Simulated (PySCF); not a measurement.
PySCF input file for C₃H₉Si, SMILES [CH2][SiH](C)C, multiplicity 2, CAM-B3LYP/def2-TZVP. Geometry optimised at B3LYP-D3(BJ)/def2-SVP. The geometry has at least one imaginary mode, so it is a saddle point at that level. The isomer is the one that the SMILES or the coordinates give; other isomers of the formula were not compared.

```python
import numpy as np
from pyscf import gto, scf, dft, lo
from pyscf.data import radii
from pyscf.prop.polarizability import uks as pol

mol = gto.M(
    atom='''
    C    -0.14066411    1.78157720    0.39068110
    Si   -0.06694375    0.08563621   -0.36901088
    C    -1.39016412   -1.03672349    0.38421114
    C     1.63302938   -0.69081191   -0.08292598
    H    -0.39576703    2.68820138   -0.16948711
    H     0.06395535    1.95327715    1.45507891
    H    -0.31266881    0.21542863   -1.83880891
    H    -1.34537872   -2.04467786   -0.06050517
    H    -2.40117577   -0.63304221    0.21695297
    H    -1.24040605   -1.13811557    1.47177062
    H     2.43309404   -0.08278963   -0.53378822
    H     1.68051907   -1.70066776   -0.52282427
    H     1.84183335   -0.78077199    0.99596614
    ''',
    basis='def2-TZVP',
    charge=0,
    spin=1,
    max_memory=1600,
    verbose=4,
)
mf = dft.UKS(mol, xc='cam-b3lyp').density_fit(auxbasis='def2-universal-jkfit')
mf.grids.level = 3
mf.conv_tol = 1e-10
mf.max_cycle = 100
mf.kernel()
fine, coarse = mf.grids, dft.Grids(mol).set(level=1).build(with_non0tab=True)
for _ in range(3):  # follow internal instabilities
    mf.grids = coarse
    mo, _, stable, _ = mf.stability(return_status=True, nroots=4)
    mf.grids = fine
    if stable:
        break
    mf.kernel(mf.make_rdm1(mo, mf.mo_occ))
mf.analyze()

dm = mf.make_rdm1()
dma, dmb = (dm[0], dm[1]) if dm.ndim == 3 else (dm / 2, dm / 2)
S, Zs, sl = mol.intor('int1e_ovlp'), mol.atom_charges(), mol.aoslice_by_atom()[:, 2:]
def atom_sum(d, blocks=sl):
    return np.array([d[p0:p1].sum() for p0, p1 in blocks])
pop = {'Mulliken': (atom_sum(np.diag(dma @ S)), atom_sum(np.diag(dmb @ S)))}
for name, c in (('lowdin', lo.orth_ao(mol, 'lowdin', pre_orth_ao=None)), ('meta_lowdin', lo.orth_ao(mol, 'meta_lowdin'))):
    c = S @ c
    pop[name] = (atom_sum(np.diag(c.T @ dma @ c)), atom_sum(np.diag(c.T @ dmb @ c)))

for name, (a, b) in pop.items():
    print(name, 'charges', (Zs - a - b).round(4), 'spin', (a - b).round(4))
PS, RS = (dma + dmb) @ S, (dma - dmb) @ S
mayer = np.array([[(PS[a:b, c:d] * PS[c:d, a:b].T + RS[a:b, c:d] * RS[c:d, a:b].T).sum() for c, d in sl] for a, b in sl])
c = S @ lo.orth_ao(mol, 'lowdin', pre_orth_ao=None)
wa, wb = c.T @ dma @ c, c.T @ dmb @ c
wiberg = np.array([[2 * (wa[a:b, e:f]**2 + wb[a:b, e:f]**2).sum() for e, f in sl] for a, b in sl])
for i in range(mol.natm):
    for j in range(i):
        if max(mayer[i, j], wiberg[i, j]) > 0.1:
            print(f'bond order {mol.atom_symbol(j)}{j + 1}-{mol.atom_symbol(i)}{i + 1}: Mayer {mayer[i, j]:.3f}, Wiberg (Lowdin) {wiberg[i, j]:.3f}')
# multipoles about the centre of nuclear charge
Zn = np.array([gto.charge(mol.atom_pure_symbol(i)) for i in range(mol.natm)])
O = Zn @ mol.atom_coords() / Zn.sum()
R = mol.atom_coords() - O
with mol.with_common_orig(O):
    r, rr = mol.intor('int1e_r'), mol.intor('int1e_rr').reshape(3, 3, mol.nao, mol.nao)
dip = (Zs @ R - np.einsum('xij,ij->x', r, dma + dmb)) * 2.541746473
q2 = np.einsum('a,ax,ay->xy', Zs, R, R) - np.einsum('xyij,ij->xy', rr, dma + dmb)
quad = (1.5 * q2 - 0.5 * np.trace(q2) * np.eye(3)) * 1.3450342
print('dipole / D', dip.round(4), 'traceless quadrupole (Buckingham) / D A', quad.round(4))
# charges fitted to the electrostatic potential on shells of 1.4 to 2.0 van der Waals radii
rv = radii.VDW[Zn]
leb = dft.LebedevGrid.MakeAngularGrid(50)[:, :3]
pts = np.vstack([p for s in (1.4, 1.6, 1.8, 2.0) for i in range(mol.natm) for p in [mol.atom_coord(i) + s * rv[i] * leb]
                 for p in [p[(np.linalg.norm(p[:, None] - mol.atom_coords(), axis=2) >= s * rv - 1e-6).all(1)]]])
A = 1 / np.linalg.norm(pts[:, None] - mol.atom_coords(), axis=2)
V = A @ Zs - np.hstack([np.einsum('gij,ij->g', mol.intor('int1e_grids', grids=p), dma + dmb) for p in np.array_split(pts, 40)])
n = mol.natm
esp = np.linalg.solve(np.block([[A.T @ A, np.ones((n, 1))], [np.ones((1, n)), np.zeros((1, 1))]]), np.r_[A.T @ V, mol.charge])[:n]
print('ESP charges', esp.round(4))
p = pol.Polarizability(mf)
p.max_cycle_cphf = 60
try:
    alpha = p.polarizability()
except RuntimeError as err:
    print('polarisability failed:', err)
```

Log of the run:

```
[...]
spin_pop of  7 H 2py       0.00001
spin_pop of  7 H 2pz       0.00002
spin_pop of  8 H 1s       -0.00103
spin_pop of  8 H 2s        0.00007
spin_pop of  8 H 3s        0.00001
spin_pop of  8 H 2px       0.00000
spin_pop of  8 H 2py      -0.00001
spin_pop of  8 H 2pz      -0.00000
spin_pop of  9 H 1s       -0.00086
spin_pop of  9 H 2s        0.00003
spin_pop of  9 H 3s        0.00001
spin_pop of  9 H 2px      -0.00000
spin_pop of  9 H 2py       0.00000
spin_pop of  9 H 2pz       0.00000
spin_pop of  10 H 1s       -0.00092
spin_pop of  10 H 2s        0.00007
spin_pop of  10 H 3s        0.00001
spin_pop of  10 H 2px      -0.00000
spin_pop of  10 H 2py      -0.00000
spin_pop of  10 H 2pz      -0.00000
spin_pop of  11 H 1s        0.00284
spin_pop of  11 H 2s       -0.00002
spin_pop of  11 H 3s        0.00000
spin_pop of  11 H 2px       0.00000
spin_pop of  11 H 2py       0.00001
spin_pop of  11 H 2pz       0.00001
spin_pop of  12 H 1s       -0.00076
spin_pop of  12 H 2s        0.00002
spin_pop of  12 H 3s        0.00001
spin_pop of  12 H 2px       0.00000
spin_pop of  12 H 2py       0.00000
spin_pop of  12 H 2pz       0.00000
 ** Mulliken Spin Density (per atom)  **
spin density of  0 C =      1.00587
spin density of  1 Si =     -0.01580
spin density of  2 C =      0.03133
spin density of  3 C =      0.02650
spin density of  4 H =     -0.02530
spin density of  5 H =     -0.02492
spin density of  6 H =     -0.00060
spin density of  7 H =      0.00343
spin density of  8 H =     -0.00095
spin density of  9 H =     -0.00082
spin density of  10 H =     -0.00085
spin density of  11 H =      0.00284
spin density of  12 H =     -0.00073
 ** Mulliken pop alpha/beta on meta-lowdin orthogonal AOs **
 ** Mulliken pop       alpha | beta **
pop of  0 C 1s        0.99994 | 0.99995
pop of  0 C 2s        0.59830 | 0.55870
pop of  0 C 3s        0.00076 | 0.00105
pop of  0 C 4s        0.00080 | 0.00079
pop of  0 C 5s        0.00007 | 0.00007
pop of  0 C 2px       0.90706 | 0.04670
pop of  0 C 2py       0.62115 | 0.58532
pop of  0 C 2pz       0.59900 | 0.53928
pop of  0 C 3px       0.01144 | 0.00036
pop of  0 C 3py       0.00114 | 0.00093
pop of  0 C 3pz       0.00150 | 0.00099
pop of  0 C 4px       0.00057 | 0.00006
pop of  0 C 4py       0.00016 | 0.00012
pop of  0 C 4pz       0.00015 | 0.00012
pop of  0 C 3dxy      0.00011 | 0.00017
pop of  0 C 3dyz      0.00067 | 0.00064
pop of  0 C 3dz^2     0.00052 | 0.00065
pop of  0 C 3dxz      0.00015 | 0.00029
pop of  0 C 3dx2-y2    0.00046 | 0.00173
pop of  0 C 4dxy      0.00004 | 0.00004
pop of  0 C 4dyz      0.00019 | 0.00019
pop of  0 C 4dz^2     0.00010 | 0.00012
pop of  0 C 4dxz      0.00004 | 0.00004
pop of  0 C 4dx2-y2    0.00011 | 0.00011
pop of  0 C 4f-3      0.00012 | 0.00029
pop of  0 C 4f-2      0.00006 | 0.00005
pop of  0 C 4f-1      0.00006 | 0.00005
pop of  0 C 4f+0      0.00035 | 0.00029
pop of  0 C 4f+1      0.00005 | 0.00007
pop of  0 C 4f+2      0.00025 | 0.00032
pop of  0 C 4f+3      0.00009 | 0.00007
pop of  1 Si 1s        0.99999 | 0.99999
pop of  1 Si 2s        0.99982 | 0.99982
pop of  1 Si 3s        0.48923 | 0.49593
pop of  1 Si 4s        0.00126 | 0.00131
pop of  1 Si 5s        0.00014 | 0.00014
pop of  1 Si 2px       0.99992 | 0.99992
pop of  1 Si 2py       0.99992 | 0.99992
pop of  1 Si 2pz       0.99992 | 0.99992
pop of  1 Si 3px       0.34648 | 0.34369
pop of  1 Si 3py       0.32448 | 0.33778
pop of  1 Si 3pz       0.38404 | 0.38881
pop of  1 Si 4px       0.00375 | 0.00276
pop of  1 Si 4py       0.00296 | 0.00336
pop of  1 Si 4pz       0.00301 | 0.00298
pop of  1 Si 5px       0.00058 | 0.00059
pop of  1 Si 5py       0.00073 | 0.00075
pop of  1 Si 5pz       0.00044 | 0.00044
pop of  1 Si 6px       0.00006 | 0.00006
pop of  1 Si 6py       0.00007 | 0.00007
pop of  1 Si 6pz       0.00004 | 0.00004
pop of  1 Si 3dxy      0.00663 | 0.00214
pop of  1 Si 3dyz      0.00226 | 0.00213
pop of  1 Si 3dz^2     0.00455 | 0.00440
pop of  1 Si 3dxz      0.00223 | 0.00177
pop of  1 Si 3dx2-y2    0.00262 | 0.00276
pop of  1 Si 4dxy      0.00110 | 0.00072
pop of  1 Si 4dyz      0.00054 | 0.00059
pop of  1 Si 4dz^2     0.00147 | 0.00148
pop of  1 Si 4dxz      0.00048 | 0.00045
pop of  1 Si 4dx2-y2    0.00109 | 0.00111
pop of  1 Si 4f-3      0.00037 | 0.00039
pop of  1 Si 4f-2      0.00008 | 0.00008
pop of  1 Si 4f-1      0.00006 | 0.00005
pop of  1 Si 4f+0      0.00043 | 0.00039
pop of  1 Si 4f+1      0.00018 | 0.00008
pop of  1 Si 4f+2      0.00010 | 0.00009
pop of  1 Si 4f+3      0.00019 | 0.00005
pop of  2 C 1s        0.99994 | 0.99994
pop of  2 C 2s        0.54234 | 0.53374
pop of  2 C 3s        0.00074 | 0.00068
pop of  2 C 4s        0.00147 | 0.00107
pop of  2 C 5s        0.00014 | 0.00008
pop of  2 C 2px       0.59674 | 0.58834
pop of  2 C 2py       0.58724 | 0.57900
pop of  2 C 2pz       0.57551 | 0.57091
pop of  2 C 3px       0.00078 | 0.00069
pop of  2 C 3py       0.00065 | 0.00070
pop of  2 C 3pz       0.00097 | 0.00068
pop of  2 C 4px       0.00015 | 0.00010
pop of  2 C 4py       0.00021 | 0.00011
pop of  2 C 4pz       0.00012 | 0.00011
pop of  2 C 3dxy      0.00061 | 0.00055
pop of  2 C 3dyz      0.00043 | 0.00037
pop of  2 C 3dz^2     0.00050 | 0.00048
pop of  2 C 3dxz      0.00041 | 0.00032
pop of  2 C 3dx2-y2    0.00034 | 0.00023
pop of  2 C 4dxy      0.00006 | 0.00006
pop of  2 C 4dyz      0.00008 | 0.00007
pop of  2 C 4dz^2     0.00020 | 0.00017
pop of  2 C 4dxz      0.00007 | 0.00006
pop of  2 C 4dx2-y2    0.00023 | 0.00022
pop of  2 C 4f-3      0.00042 | 0.00038
pop of  2 C 4f-2      0.00004 | 0.00003
pop of  2 C 4f-1      0.00003 | 0.00002
pop of  2 C 4f+0      0.00050 | 0.00049
pop of  2 C 4f+1      0.00008 | 0.00008
pop of  2 C 4f+2      0.00003 | 0.00003
pop of  2 C 4f+3      0.00007 | 0.00007
pop of  3 C 1s        0.99994 | 0.99994
pop of  3 C 2s        0.54142 | 0.53418
pop of  3 C 3s        0.00073 | 0.00068
pop of  3 C 4s        0.00141 | 0.00108
pop of  3 C 5s        0.00013 | 0.00008
pop of  3 C 2px       0.61599 | 0.60376
pop of  3 C 2py       0.57571 | 0.57163
pop of  3 C 2pz       0.56659 | 0.56493
pop of  3 C 3px       0.00086 | 0.00072
pop of  3 C 3py       0.00065 | 0.00066
pop of  3 C 3pz       0.00087 | 0.00069
pop of  3 C 4px       0.00016 | 0.00008
pop of  3 C 4py       0.00017 | 0.00012
pop of  3 C 4pz       0.00011 | 0.00012
pop of  3 C 3dxy      0.00048 | 0.00046
pop of  3 C 3dyz      0.00039 | 0.00038
pop of  3 C 3dz^2     0.00064 | 0.00064
pop of  3 C 3dxz      0.00022 | 0.00016
pop of  3 C 3dx2-y2    0.00054 | 0.00033
pop of  3 C 4dxy      0.00012 | 0.00012
pop of  3 C 4dyz      0.00006 | 0.00006
pop of  3 C 4dz^2     0.00010 | 0.00009
pop of  3 C 4dxz      0.00020 | 0.00017
pop of  3 C 4dx2-y2    0.00016 | 0.00015
pop of  3 C 4f-3      0.00044 | 0.00040
pop of  3 C 4f-2      0.00004 | 0.00004
pop of  3 C 4f-1      0.00002 | 0.00002
pop of  3 C 4f+0      0.00050 | 0.00049
pop of  3 C 4f+1      0.00009 | 0.00009
pop of  3 C 4f+2      0.00003 | 0.00003
pop of  3 C 4f+3      0.00005 | 0.00003
pop of  4 H 1s        0.41845 | 0.44399
pop of  4 H 2s        0.00192 | 0.00211
pop of  4 H 3s        0.00126 | 0.00113
pop of  4 H 2px       0.00036 | 0.00002
pop of  4 H 2py       0.00025 | 0.00029
pop of  4 H 2pz       0.00011 | 0.00011
pop of  5 H 1s        0.42229 | 0.44744
pop of  5 H 2s        0.00190 | 0.00208
pop of  5 H 3s        0.00122 | 0.00110
pop of  5 H 2px       0.00036 | 0.00002
pop of  5 H 2py       0.00002 | 0.00002
pop of  5 H 2pz       0.00035 | 0.00039
pop of  6 H 1s        0.56208 | 0.56271
pop of  6 H 2s        0.00102 | 0.00101
pop of  6 H 3s        0.00028 | 0.00028
pop of  6 H 2px       0.00009 | 0.00007
pop of  6 H 2py       0.00003 | 0.00004
pop of  6 H 2pz       0.00178 | 0.00177
pop of  7 H 1s        0.43836 | 0.43494
pop of  7 H 2s        0.00159 | 0.00161
pop of  7 H 3s        0.00104 | 0.00104
pop of  7 H 2px       0.00003 | 0.00003
pop of  7 H 2py       0.00030 | 0.00029
pop of  7 H 2pz       0.00007 | 0.00006
pop of  8 H 1s        0.43486 | 0.43589
pop of  8 H 2s        0.00172 | 0.00165
pop of  8 H 3s        0.00107 | 0.00106
pop of  8 H 2px       0.00029 | 0.00029
pop of  8 H 2py       0.00006 | 0.00006
pop of  8 H 2pz       0.00002 | 0.00002
pop of  9 H 1s        0.43749 | 0.43835
pop of  9 H 2s        0.00168 | 0.00164
pop of  9 H 3s        0.00105 | 0.00104
pop of  9 H 2px       0.00003 | 0.00003
pop of  9 H 2py       0.00003 | 0.00003
pop of  9 H 2pz       0.00032 | 0.00032
pop of  10 H 1s        0.43484 | 0.43576
pop of  10 H 2s        0.00172 | 0.00165
pop of  10 H 3s        0.00107 | 0.00106
pop of  10 H 2px       0.00021 | 0.00021
pop of  10 H 2py       0.00010 | 0.00011
pop of  10 H 2pz       0.00006 | 0.00006
pop of  11 H 1s        0.43799 | 0.43516
pop of  11 H 2s        0.00159 | 0.00161
pop of  11 H 3s        0.00104 | 0.00104
pop of  11 H 2px       0.00005 | 0.00004
pop of  11 H 2py       0.00029 | 0.00027
pop of  11 H 2pz       0.00007 | 0.00006
pop of  12 H 1s        0.43758 | 0.43834
pop of  12 H 2s        0.00167 | 0.00164
pop of  12 H 3s        0.00105 | 0.00104
pop of  12 H 2px       0.00006 | 0.00006
pop of  12 H 2py       0.00002 | 0.00002
pop of  12 H 2pz       0.00030 | 0.00030
In total            21.00000 | 20.00000
 [note: PySCF takes these on meta-Lowdin orbitals]
 ** Mulliken atomic charges   ( Nelec_alpha | Nelec_beta ) **
charge of  0C =     -0.48497  (     3.74542      2.73955 )
charge of  1Si =      0.82184  (     6.58118      6.59698 )
charge of  2C =     -0.59088  (     3.31111      3.27978 )
charge of  3C =     -0.59115  (     3.30882      3.28232 )
charge of  4H =      0.12999  (     0.42236      0.44766 )
charge of  5H =      0.12282  (     0.42613      0.45105 )
charge of  6H =     -0.13116  (     0.56528      0.56588 )
charge of  7H =      0.12065  (     0.44139      0.43796 )
charge of  8H =      0.12301  (     0.43802      0.43897 )
charge of  9H =      0.11798  (     0.44060      0.44142 )
charge of  10H =      0.12317  (     0.43799      0.43884 )
charge of  11H =      0.12080  (     0.44102      0.43818 )
charge of  12H =      0.11791  (     0.44068      0.44141 )
Dipole moment(X, Y, Z, Debye):  0.08439, -0.07577,  0.51946
Mulliken charges [-0.4193  0.4123 -0.478  -0.4796  0.1407  0.1333 -0.067   0.1255  0.1297
  0.123   0.1304  0.1257  0.1232] spin [ 1.0267e+00 -4.9000e-03  1.7400e-02  1.5100e-02 -3.5100e-02 -3.3300e-02
 -7.0000e-04  6.2000e-03  1.2000e-03  6.0000e-04  1.0000e-03  5.3000e-03
  3.0000e-04]
lowdin charges [-0.2828  0.2297 -0.4493 -0.4493  0.1112  0.111  -0.0316  0.1271  0.1269
  0.1263  0.1271  0.1272  0.1265] spin [ 8.58e-01  9.84e-02  1.93e-02  1.62e-02  7.00e-04  9.00e-04 -9.00e-04
  3.40e-03  4.00e-04  1.00e-04  4.00e-04  2.90e-03  0.00e+00]
meta_lowdin charges [-0.485   0.8218 -0.5909 -0.5911  0.13    0.1228 -0.1312  0.1206  0.123
  0.118   0.1232  0.1208  0.1179] spin [ 1.0059e+00 -1.5800e-02  3.1300e-02  2.6500e-02 -2.5300e-02 -2.4900e-02
 -6.0000e-04  3.4000e-03 -1.0000e-03 -8.0000e-04 -9.0000e-04  2.8000e-03
 -7.0000e-04]
bond order C1-Si2: Mayer 1.016, Wiberg (Lowdin) 1.313
bond order Si2-C3: Mayer 0.970, Wiberg (Lowdin) 1.172
bond order Si2-C4: Mayer 0.973, Wiberg (Lowdin) 1.173
bond order C1-H5: Mayer 0.959, Wiberg (Lowdin) 0.953
bond order C1-H6: Mayer 0.951, Wiberg (Lowdin) 0.949
bond order Si2-H7: Mayer 0.972, Wiberg (Lowdin) 0.887
bond order C3-H8: Mayer 0.955, Wiberg (Lowdin) 0.906
bond order C3-H9: Mayer 0.959, Wiberg (Lowdin) 0.909
bond order C3-H10: Mayer 0.953, Wiberg (Lowdin) 0.907
bond order C4-H11: Mayer 0.959, Wiberg (Lowdin) 0.908
bond order C4-H12: Mayer 0.956, Wiberg (Lowdin) 0.906
bond order C4-H13: Mayer 0.953, Wiberg (Lowdin) 0.906
dipole / D [ 0.0844 -0.0758  0.5195] traceless quadrupole (Buckingham) / D A [[-1.1027 -0.3122  0.2318]
 [-0.3122  1.2996  0.4744]
 [ 0.2318  0.4744 -0.1969]]
ESP charges [-0.6441  1.0135 -0.838  -0.8188  0.1803  0.1959 -0.2227  0.1895  0.1871
  0.198   0.1806  0.1844  0.1943]
Isotropic polarizability 62.5801927697
Polarizability anisotropy 7.5359912671
```

The calculation finished and met its thresholds.
